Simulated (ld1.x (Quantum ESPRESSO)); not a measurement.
Pseudopotential generation for zinc (Zn): TM, PBE, fully relativistic.

Input for ld1.x (Quantum ESPRESSO) 7.5:

```
&input
   title='Zn', zed=30., rel=2, dft='PBE', iswitch=3,
   config='[Ar] 3d9 4s0 4p0', rel_dist='average',
   nld=5, rlderiv=1.35, eminld=-15.0, emaxld=5.0, deld=0.04
 /
 &inputp
   pseudotype=2, tm=.true., lloc=2,
   nlcc=.true.,
   file_pseudopw='Zn.UPF', file_wfcaegen='ae.wfc', file_wfcncgen='nc.wfc', file_beta='beta', file_chi='chi'
 /
3
3S  1  0   2.00   0.00  1.00  1.00  0.0
3P  2  1   6.00   0.00  1.05  1.05  0.0
3D  3  2   9.00   0.00  1.25  1.25  0.0
 &test
   configts(1)='3s2 3p6 3d9 4s0 4p0'
 /
```

Command:

```bash
ld1.x < Zn.in > Zn.out
```

The program printed (shortened: banner, matrices, multipoles, cross overlaps and the repeated all-electron block are left out):

```
Program LD1 v.7.5
     --------------------------- All-electron run ----------------------------

     Zn
     dirac relativistic calculation

     atomic number is 30.00
     dft =PBE   lsd =0 sic =0 latt =0  beta=0.20 tr2=1.0E-14
     Exchange-correlation= PBE
                           (   1   4   3   4   0   0   0)
     mesh =1201 r(mesh) =  99.36527 a.u. xmin = -7.00 dx = 0.01250
     1 Ry =  13.60569312 eV, c = 137.03599908

     n l j   nl                  e(Ry)          e(Ha)          e(eV)
     Spin orbit split results
     1 0 0.5 1S 1( 2.00)      -703.0692      -351.5346     -9565.7439
     2 0 0.5 2S 1( 2.00)       -88.2341       -44.1171     -1200.4865
     2 1 0.5 2P 1( 2.00)       -78.0734       -39.0367     -1062.2425
     2 1 1.5 2P 1( 4.00)       -76.3188       -38.1594     -1038.3704
     3 0 0.5 3S 1( 2.00)       -12.5710        -6.2855      -171.0366
     3 1 0.5 3P 1( 2.00)        -9.3439        -4.6719      -127.1297
     3 1 1.5 3P 1( 4.00)        -9.1153        -4.5576      -124.0195
     3 2 1.5 3D 1( 3.60)        -3.7448        -1.8724       -50.9502
     3 2 2.5 3D 1( 5.40)        -3.7157        -1.8579       -50.5549
     4 0 0.5 4S 1( 0.00)        -2.6134        -1.3067       -35.5565
     4 1 0.5 4P 1( 0.00)        -1.9721        -0.9861       -26.8321
     4 1 1.5 4P 1( 0.00)        -1.9513        -0.9757       -26.5491
     Averaged results
     1 0     1S 1( 2.00)      -703.0692      -351.5346     -9565.7439
     2 0     2S 1( 2.00)       -88.2341       -44.1171     -1200.4865
     2 1     2P 1( 6.00)       -76.9037       -38.4518     -1046.3278
     3 0     3S 1( 2.00)       -12.5710        -6.2855      -171.0366
     3 1     3P 1( 6.00)        -9.1915        -4.5957      -125.0562
     3 2     3D 1( 9.00)        -3.7273        -1.8637       -50.7130
     4 0     4S 1( 0.00)        -2.6134        -1.3067       -35.5565
     4 1     4P 1( 0.00)        -1.9583        -0.9791       -26.6434

     final scf error:  4.1E-15 reached in  28 iterations

     Etot =   -3587.110496 Ry,   -1793.555248 Ha,  -48805.124606 eV

     Ekin =    3653.944050 Ry,    1826.972025 Ha,   49714.441437 eV
     Encl =   -8571.613757 Ry,   -4285.806879 Ha, -116622.746351 eV
     Eh   =    1471.457544 Ry,     735.728772 Ha,   20020.199789 eV
     Exc  =    -140.898333 Ry,     -70.449166 Ha,   -1917.019480 eV

     normalization and overlap integrals

     s(1S/1S) =  1.000000  <r> =   0.0503  <r2> =    0.0034  r(max) =   0.0329
     s(2S/2S) =  1.000000  <r> =   0.2260  <r2> =    0.0603  r(max) =   0.1894
     s(2P/2P) =  1.000000  <r> =   0.1959  <r2> =    0.0472  r(max) =   0.1513
     s(2P/2P) =  1.000000  <r> =   0.1993  <r2> =    0.0487  r(max) =   0.1532
     s(3S/3S) =  1.000000  <r> =   0.6774  <r2> =    0.5298  r(max) =   0.5908
     s(3P/3P) =  1.000000  <r> =   0.6994  <r2> =    0.5764  r(max) =   0.5835
     s(3P/3P) =  1.000000  <r> =   0.7097  <r2> =    0.5933  r(max) =   0.5908
     s(3D/3D) =  1.000000  <r> =   0.8174  <r2> =    0.8535  r(max) =   0.5550
     s(3D/3D) =  1.000000  <r> =   0.8223  <r2> =    0.8638  r(max) =   0.5620
     s(4S/4S) =  1.000000  <r> =   2.0093  <r2> =    4.5615  r(max) =   1.7750
     s(4P/4P) =  1.000000  <r> =   2.3145  <r2> =    6.0750  r(max) =   2.0366
     s(4P/4P) =  1.000000  <r> =   2.3374  <r2> =    6.1937  r(max) =   2.0623

     ------------------------ End of All-electron run ------------------------

     --------------------- Generating NC pseudopotential ---------------------

      Generating local pot.: lloc=2, j= 1.50, matching radius rcloc =   1.2500

      Generating local pot.: lloc=2, j= 2.50, matching radius rcloc =   1.2500

      Computing core charge for nlcc:

       r > 0.31 : true rho core
       r < 0.31 : rho core = a sin(br)/r    a=  87.36  b=   8.42

      Integrated core pseudo-charge :   4.46

     Fully relativistic calculation: |psi|^2

     Wfc 3S LC norm =  0.99949716 SC norm =  0.00050165 missing  0.00000119

     Wfc 3P LC norm =  0.99954450 SC norm =  0.00045484 missing  0.00000066

     Wfc 3P LC norm =  0.99955490 SC norm =  0.00044234 missing  0.00000276

      Wfc   3S  rcut= 0.999  Using Troullier-Martins method

      Wfc   3P  rcut= 1.050  Using Troullier-Martins method

      Wfc   3P  rcut= 1.050  Using Troullier-Martins method

     ------------------- End of pseudopotential generation -------------------

     Computing logarithmic derivative in   1.35672

       Warning: n=1, l=0 expected 0 nodes, found 1
       Setting wfc to zero for this iteration
       (This warning will only be printed once per wavefunction)

     Computing logarithmic derivative in   1.35672
     Computing the partial wave expansion
     R is outside the sphere for l=    0 j= 0.50
     R is outside the sphere for l=    1 j= 0.50
     R is outside the sphere for l=    1 j= 1.50
       no projector for channel:   2
       no projector for channel:   2

     ---------------------- Testing the pseudopotential ----------------------

     Zn
     dirac relativistic calculation

     atomic number is 30.00   valence charge is 20.00
     dft =PBE   lsd =0 sic =0 latt =0  beta=0.20 tr2=1.0E-14
     mesh =1201 r(mesh) =  99.36527 xmin = -7.00 dx = 0.01250

     n l  j  nl             e AE (Ry)       e PS (Ry)    De AE-PS (Ry)
     1 0 0.5 3S   1( 2.00)      -12.57096      -12.57097        0.00001
     2 1 0.5 3P   1( 2.00)       -9.34386       -9.34387        0.00000
     2 1 1.5 3P   1( 4.00)       -9.11526       -9.11531        0.00004
     3 2 1.5 3D   1( 3.60)       -3.74477       -3.72730       -0.01747  !
     3 2 2.5 3D   1( 5.40)       -3.71572       -3.72730        0.01158  !
     2 0 0.5 4S   1( 0.00)       -2.61335       -2.68079        0.06743  !
     3 1 0.5 4P   1( 0.00)       -1.97212       -1.92424       -0.04788  !
     3 1 1.5 4P   1( 0.00)       -1.95132       -1.90587       -0.04545  !

     eps = 9.6E-15  iter = 20

     Etot =   -3587.110496 Ry,   -1793.555248 Ha,  -48805.124606 eV
     Etotps =  -461.999439 Ry,    -230.999719 Ha,   -6285.822588 eV

     Ekin =     245.308800 Ry,     122.654400 Ha,    3337.596256 eV
     Encl =   -1050.590310 Ry,    -525.295155 Ha,  -14294.009359 eV
     Ehrt =     339.093598 Ry,     169.546799 Ha,    4613.603430 eV
     Ecxc =     -61.815142 Ry,     -30.907571 Ha,    -841.037848 eV
     (Ecc =     -20.151661 Ry,     -10.075830 Ha,    -274.177312 eV)
     Epseu=      66.003615 Ry,      33.001808 Ha,     898.024932 eV

     ---------------------- End of pseudopotential test ----------------------
```

Generation and configuration tests took about 4.1 s on one core of a shared server CPU.

Transferability test of the new file with ld1.x, input:

```
&input
   title='Zn', zed=30., rel=2, dft='PBE', iswitch=2,
   config='[Ar] 3d9 4s0 4p0', rel_dist='average'
 /
 &test
   file_pseudo='Zn.UPF', nconf=8,
   configts(1)='3s2 3p6 3d9 4s0 4p0',
   configts(2)='3s2 3p6 3d10 4s2 4p0',
   configts(3)='3s2 3p6 3d10 4s1 4p0',
   configts(4)='3s2 3p6 3d10 4s0 4p0',
   configts(5)='3s2 3p6 3d10 4s1.5 4p0',
   configts(6)='3s2 3p6 3d10 4s0 4p1',
   configts(7)='3s2 3p6 3d8 4s0 4p0',
   configts(8)='3s2 3p6 3d10 4s1 4p1'
 /
```

```bash
ld1.x < Zn.test.in > Zn.test.out
```

Pseudopotential blocks of its output, shortened (energy terms left out; the distinct warnings before each block abridged to one line each):

```
     Warning: n=1, l=0 expected 0 nodes, found 1
     ---------------------- Testing the pseudopotential ----------------------

     n l  j  nl             e AE (Ry)       e PS (Ry)    De AE-PS (Ry)
     1 0 0.5 3S   1( 2.00)      -12.57096      -12.57097        0.00001
     2 1 0.5 3P   1( 2.00)       -9.34386       -9.34387        0.00000
     2 1 1.5 3P   1( 4.00)       -9.11526       -9.11531        0.00004
     3 2 1.5 3D   1( 3.60)       -3.74477       -3.72730       -0.01747  !
     3 2 2.5 3D   1( 5.40)       -3.71572       -3.72730        0.01158  !
     2 0 0.5 4S   1( 0.00)       -2.61335       -2.68079        0.06743  !
     3 1 0.5 4P   1( 0.00)       -1.97212       -1.92424       -0.04788  !
     3 1 1.5 4P   1( 0.00)       -1.95132       -1.90587       -0.04545  !

     eps = 4.3E-15  iter = 19

     Etot =   -3587.110496 Ry,   -1793.555248 Ha,  -48805.124606 eV
     Etotps =  -461.999438 Ry,    -230.999719 Ha,   -6285.822582 eV

     ---------------------- End of pseudopotential test ----------------------

          ---------------------- Testing the pseudopotential ----------------------

     n l  j  nl             e AE (Ry)       e PS (Ry)    De AE-PS (Ry)
     1 0 0.5 3S   1( 2.00)       -9.49561       -9.44558       -0.05003  !
     2 1 0.5 3P   1( 2.00)       -6.27988       -6.23562       -0.04426  !
     2 1 1.5 3P   1( 4.00)       -6.05464       -6.01132       -0.04332  !
     3 2 1.5 3D   1( 4.00)       -0.76101       -0.71457       -0.04644  !
     3 2 2.5 3D   1( 6.00)       -0.73481       -0.71457       -0.02023  !
     2 0 0.5 4S   1( 2.00)       -0.43938       -0.44144        0.00206
     3 1 0.5 4P   1( 0.00)       -0.08496       -0.07352       -0.01144  !
     3 1 1.5 4P   1( 0.00)       -0.08061       -0.07002       -0.01059  !

     eps = 9.6E-16  iter = 19

     Etot =   -3592.171991 Ry,   -1796.085996 Ha,  -48873.989757 eV
     Etotps =  -467.078322 Ry,    -233.539161 Ha,   -6354.924308 eV
     dEtot_ae =      -5.061495 Ry
     dEtot_ps =      -5.078883 Ry,   Delta E=       0.017388 Ry

     ---------------------- End of pseudopotential test ----------------------

          ---------------------- Testing the pseudopotential ----------------------

     n l  j  nl             e AE (Ry)       e PS (Ry)    De AE-PS (Ry)
     1 0 0.5 3S   1( 2.00)      -10.20612      -10.16519       -0.04093  !
     2 1 0.5 3P   1( 2.00)       -6.99119       -6.95452       -0.03667  !
     2 1 1.5 3P   1( 4.00)       -6.76633       -6.73033       -0.03600  !
     3 2 1.5 3D   1( 4.00)       -1.46810       -1.42767       -0.04043  !
     3 2 2.5 3D   1( 6.00)       -1.44170       -1.42767       -0.01403  !
     2 0 0.5 4S   1( 1.00)       -1.02872       -1.03782        0.00910  !
     3 1 0.5 4P   1( 0.00)       -0.57771       -0.55635       -0.02136  !
     3 1 1.5 4P   1( 0.00)       -0.56868       -0.54862       -0.02006  !

     eps = 7.7E-15  iter = 25

     Etot =   -3591.445205 Ry,   -1795.722603 Ha,  -48864.101330 eV
     Etotps =  -466.346443 Ry,    -233.173221 Ha,   -6344.966589 eV
     dEtot_ae =      -4.334709 Ry
     dEtot_ps =      -4.347004 Ry,   Delta E=       0.012295 Ry

     ---------------------- End of pseudopotential test ----------------------

          ---------------------- Testing the pseudopotential ----------------------

     n l  j  nl             e AE (Ry)       e PS (Ry)    De AE-PS (Ry)
     1 0 0.5 3S   1( 2.00)      -11.03022      -11.01397       -0.01624  !
     2 1 0.5 3P   1( 2.00)       -7.81579       -7.80060       -0.01519  !
     2 1 1.5 3P   1( 4.00)       -7.59130       -7.57621       -0.01509  !
     3 2 1.5 3D   1( 4.00)       -2.28373       -2.26052       -0.02321  !
     3 2 2.5 3D   1( 6.00)       -2.25704       -2.26052        0.00348
     2 0 0.5 4S   1( 0.00)       -1.69247       -1.71746        0.02499  !
     3 1 0.5 4P   1( 0.00)       -1.16002       -1.13189       -0.02813  !
     3 1 1.5 4P   1( 0.00)       -1.14627       -1.11985       -0.02642  !

     eps = 2.1E-15  iter = 20

     Etot =   -3590.089668 Ry,   -1795.044834 Ha,  -48845.658307 eV
     Etotps =  -464.974951 Ry,    -232.487475 Ha,   -6326.306493 eV
     dEtot_ae =      -2.979172 Ry
     dEtot_ps =      -2.975513 Ry,   Delta E=      -0.003660 Ry

     ---------------------- End of pseudopotential test ----------------------

          ---------------------- Testing the pseudopotential ----------------------

     n l  j  nl             e AE (Ry)       e PS (Ry)    De AE-PS (Ry)
     1 0 0.5 3S   1( 2.00)       -9.83484       -9.78803       -0.04682  !
     2 1 0.5 3P   1( 2.00)       -6.61952       -6.57788       -0.04163  !
     2 1 1.5 3P   1( 4.00)       -6.39446       -6.35366       -0.04080  !
     3 2 1.5 3D   1( 4.00)       -1.09907       -1.05472       -0.04435  !
     3 2 2.5 3D   1( 6.00)       -1.07278       -1.05472       -0.01806  !
     2 0 0.5 4S   1( 1.50)       -0.72318       -0.72803        0.00485
     3 1 0.5 4P   1( 0.00)       -0.31638       -0.29948       -0.01690  !
     3 1 1.5 4P   1( 0.00)       -0.30959       -0.29378       -0.01581  !

     eps = 4.1E-15  iter = 25

     Etot =   -3591.882358 Ry,   -1795.941179 Ha,  -48870.049100 eV
     Etotps =  -466.787011 Ry,    -233.393506 Ha,   -6350.960827 eV
     dEtot_ae =      -4.771862 Ry
     dEtot_ps =      -4.787573 Ry,   Delta E=       0.015710 Ry

     ---------------------- End of pseudopotential test ----------------------

          ---------------------- Testing the pseudopotential ----------------------

     n l  j  nl             e AE (Ry)       e PS (Ry)    De AE-PS (Ry)
     1 0 0.5 3S   1( 2.00)      -10.34176      -10.34139       -0.00037
     2 1 0.5 3P   1( 2.00)       -7.12688       -7.12769        0.00081
     2 1 1.5 3P   1( 4.00)       -6.90217       -6.90312        0.00095
     3 2 1.5 3D   1( 4.00)       -1.59951       -1.59109       -0.00842  !
     3 2 2.5 3D   1( 6.00)       -1.57299       -1.59109        0.01810  !
     2 0 0.5 4S   1( 0.00)       -1.11072       -1.13888        0.02816  !
     3 1 0.5 4P   1( 0.33)       -0.64478       -0.63255       -0.01223  !
     3 1 1.5 4P   1( 0.67)       -0.63500       -0.62405       -0.01095  !

     eps = 3.7E-15  iter = 21

     Etot =   -3590.980503 Ry,   -1795.490251 Ha,  -48857.778729 eV
     Etotps =  -465.847373 Ry,    -232.923687 Ha,   -6338.176403 eV
     dEtot_ae =      -3.870007 Ry
     dEtot_ps =      -3.847935 Ry,   Delta E=      -0.022072 Ry

     ---------------------- End of pseudopotential test ----------------------

          ---------------------- Testing the pseudopotential ----------------------

     n l  j  nl             e AE (Ry)       e PS (Ry)    De AE-PS (Ry)
     1 0 0.5 3S   1( 2.00)      -14.31291      -14.33225        0.01934  !
     2 1 0.5 3P   1( 2.00)      -11.07046      -11.08758        0.01712  !
     2 1 1.5 3P   1( 4.00)      -10.83613      -10.85336        0.01723  !
     3 2 1.5 3D   1( 3.20)       -5.40936       -5.39331       -0.01605  !
     3 2 2.5 3D   1( 4.80)       -5.37781       -5.39331        0.01551  !
     2 0 0.5 4S   1( 0.00)       -3.64162       -3.80027        0.15865  !
     3 1 0.5 4P   1( 0.00)       -2.90346       -2.83178       -0.07169  !
     3 1 1.5 4P   1( 0.00)       -2.87526       -2.80663       -0.06862  !

     eps = 5.9E-15  iter = 20

     Etot =   -3582.567318 Ry,   -1791.283659 Ha,  -48743.311522 eV
     Etotps =  -457.454052 Ry,    -228.727026 Ha,   -6223.979452 eV
     dEtot_ae =       4.543178 Ry
     dEtot_ps =       4.545386 Ry,   Delta E=      -0.002208 Ry

     ---------------------- End of pseudopotential test ----------------------

          ---------------------- Testing the pseudopotential ----------------------

     n l  j  nl             e AE (Ry)       e PS (Ry)    De AE-PS (Ry)
     1 0 0.5 3S   1( 2.00)       -9.66060       -9.63819       -0.02241  !
     2 1 0.5 3P   1( 2.00)       -6.44520       -6.42668       -0.01851  !
     2 1 1.5 3P   1( 4.00)       -6.22018       -6.20228       -0.01790  !
     3 2 1.5 3D   1( 4.00)       -0.92299       -0.89933       -0.02366  !
     3 2 2.5 3D   1( 6.00)       -0.89666       -0.89933        0.00267
     2 0 0.5 4S   1( 1.00)       -0.54391       -0.56096        0.01705  !
     3 1 0.5 4P   1( 0.33)       -0.15819       -0.15174       -0.00646  !
     3 1 1.5 4P   1( 0.67)       -0.15256       -0.14700       -0.00556  !

     eps = 3.2E-15  iter = 25

     Etot =   -3591.798224 Ry,   -1795.899112 Ha,  -48868.904393 eV
     Etotps =  -466.686734 Ry,    -233.343367 Ha,   -6349.596488 eV
     dEtot_ae =      -4.687728 Ry
     dEtot_ps =      -4.687296 Ry,   Delta E=      -0.000432 Ry

     ---------------------- End of pseudopotential test ----------------------
```
